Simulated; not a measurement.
Harmonic frequencies (cm⁻¹) at PBE0-D4/def2-TZVP from the program: 148, 172, 214, 273, 343, 480, 634, 658, 742, 796, 910, 919, 936, 939, 964, 965, 1063, 1084, 1166, 1185, 1292, 1454, 1490, 2215, 2240, 2245, 3148, 3150, 3233, 3245.

Task: Which molecule is it?
A. `[SiH3]/C=C\CCl`
B. `C[C@H]1[SiH2][C@@H]1Cl`
C. `[SiH3]C1(Cl)CC1`
D. `CC(C)[Si]Cl`

Result: C.

Wall times of runs on species here: PBE0-D4/def2-TZVP vibrational analysis (4 runs), 3.3 to 11 min each. They ran on 4 threads of Arm Neoverse V1 or Arm Neoverse V2 (where recorded). Some shared hosts; development build.
